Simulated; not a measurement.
Question: Calculated with a radial shooting solver on a logarithmic mesh with Libxc functionals: scalar-relativistic Kohn-Sham, PBEsol, spin-unpolarised, spherical densities, finite nucleus; Fermi nuclear charge, rms radius of each element as measured or else 0.836 A^(1/3) + 0.57 fm. Each species is in its NIST ground configuration. Rank Os2+, W2+, Po2+, At2+, Tl2+, Hf2+, Bi2+, Ir2+, Au2+, Pb2+, Pt2+, Re2+, Ta2+, Rn2+, Hg2+ by radius at which the density is 0.001 e/bohr^3 (bohr), largest first.

Answer: At2+ 4.02, Po2+ 4.01, Rn2+ 4.00, Bi2+ 3.91, Ta2+ 3.75, W2+ 3.74, Hf2+ 3.70, Re2+ 3.70, Pb2+ 3.67, Os2+ 3.66, Ir2+ 3.61, Tl2+ 3.60, Pt2+ 3.55, Au2+ 3.50, Hg2+ 3.44.

Timing: 30 timed runs behind this needed 0.15 to 0.17 s of wall time each (median 0.16 s), on one thread (processor not recorded).
